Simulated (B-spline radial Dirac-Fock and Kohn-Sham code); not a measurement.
Energy-loss ionisation edge M2 of Ag

System: neutral silver, configuration [Kr] 4d10 5s1. The computed values come from a radial B-spline solver: the first Born approximation with generalised oscillator strengths from a Dirac-Hartree-Slater potential (longitudinal and transverse terms; continuum final states only, so no white lines or fine structure). The edge is taken at 603.8 eV (tabulated value).

Edge shape dσ/dE in barn per eV:

```csv
E − edge (eV),"60 kV, 20 mrad","120 kV, 20 mrad","200 kV, 50 mrad"
1,4.64,3.93,4.30
3,5.23,4.42,4.73
6,5.84,4.92,5.18
10,6.38,5.37,5.58
15,6.80,5.74,5.93
20,7.07,5.98,6.22
30,7.35,6.30,6.88
40,7.44,6.47,7.57
50,7.35,6.47,7.93
65,7.05,6.26,7.99
80,6.69,5.98,7.78
100,6.22,5.60,7.37
125,5.68,5.14,6.86
150,5.17,4.71,6.39
200,4.29,3.97,5.54
250,3.60,3.37,4.82
300,3.02,2.87,4.19
```

For the first setting the maximum lies 40 eV above the edge. The intensity 300 eV above the edge is 41 % of the maximum.
